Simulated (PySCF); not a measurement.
The dipole of `C=C(C)[P@@](C)(=O)O` from its density and from atomic charges.

Coordinates (GFN2-xTB, Å) and charges (e) from the PBE0/pcSseg-1 density (PySCF):

```
atom       x       y       z  Mulliken      IAO  Hirshfeld  ESP-fitted
  C1   1.370  -1.487  -0.744   -0.0312  -0.2889    -0.0841     -0.4641
  C2   0.825  -0.465  -0.106   -0.6835  -0.2572    -0.0469     +0.0167
  C3   1.568   0.644   0.558   -0.1589  -0.4290    -0.1191     -0.4385
  P4  -0.996  -0.424  -0.006   +1.1563  +1.6959    +0.4764     +1.0191
  C5  -1.530   1.233  -0.571   -0.5284  -0.7004    -0.1632     -0.6123
  O6  -1.690  -1.560  -0.623   -0.6069  -0.9201    -0.4038     -0.6703
  O7  -1.292  -0.354   1.588   -0.5183  -0.7778    -0.2492     -0.6464
  H8   2.437  -1.609  -0.843   +0.1115  +0.1501    +0.0526     +0.2158
  H9   0.741  -2.236  -1.195   +0.1359  +0.1715    +0.0482     +0.1891
 H10   2.622   0.394   0.664   +0.1251  +0.1528    +0.0511     +0.1511
 H11   1.486   1.557  -0.031   +0.1351  +0.1521    +0.0464     +0.1387
 H12   1.141   0.838   1.540   +0.1411  +0.1594    +0.0443     +0.1434
 H13  -2.617   1.229  -0.605   +0.1641  +0.1773    +0.0597     +0.1863
 H14  -1.185   2.005   0.108   +0.1517  +0.1670    +0.0522     +0.1792
 H15  -1.142   1.409  -1.571   +0.1551  +0.1685    +0.0547     +0.1662
 H16  -1.745  -1.165   1.825   +0.2513  +0.3788    +0.1806     +0.4260
```

Q: Form Σ q r in debye for every column and set it beside the full dipole.

A: The full density gives (1.77, 2.04, 0.79) D, 2.82 D in size; dipole vectors point from the negative to the positive end.

| scheme | μx | μy | μz | size (D) | share of the full size (%) | angle to the full dipole (°) |
| --- | --- | --- | --- | --- | --- | --- |
| Mulliken | 1.60 | 2.77 | 0.14 | 3.20 | 114 | 17 |
| IAO | 2.15 | 2.67 | 0.38 | 3.45 | 123 | 10 |
| Hirshfeld | 1.25 | 1.76 | 0.76 | 2.29 | 81 | 6 |
| ESP-fitted | 1.82 | 2.11 | 0.80 | 2.90 | 103 | 0 |

Q: Which set comes closest?

A: Length of the difference vector: ESP-fitted 0.08 D, Hirshfeld 0.59 D, IAO 0.84 D, Mulliken 0.99 D. Closest: ESP-fitted. ESP charges are fitted to the potential around the molecule, whose slowest-falling term is the dipole's. 

Q: What is left for the Hirshfeld atoms' own dipoles?

A: The Hirshfeld atoms' densities add up to the full density, so μ = Σ q r + Σ (atomic dipoles). The atomic dipoles sum to (1.77, 2.04, 0.79) − (1.25, 1.76, 0.76) = (0.52, 0.28, 0.03) D, 0.59 D in size.

Q: With the origin at the mean of the coordinates, (0.000, 0.001, -0.001) Å, which are the largest single terms, by size, of the Mulliken dipole along the direction of the full one?

A: O6 +6.90, P4 -5.20, H16 -1.73, O7 +1.56, H11 +1.33 D; all 16 atoms together +3.06 D. The single terms depend on the origin, their sum doesn't.

Q: Give the size of the full dipole in other units.

A: 2.82 D = 1.108 au = 0.586 e·Å = 9.39 × 10⁻³⁰ C·m.

Isolated species at its GFN2-xTB geometry (one conformer only).

The run behind these numbers computed NMR shieldings as well. The run took about 90 s of CPU time (grids of density and orbitals included) (one thread, shared machine).

The values belong to the conformer `[CH2:1]=[C:2]([CH3:3])[P@@:4]([CH3:5])(=[O:6])[OH:7]`: C1–C2–P4–C5 -129°, H–O7–P4–C2 -115°.
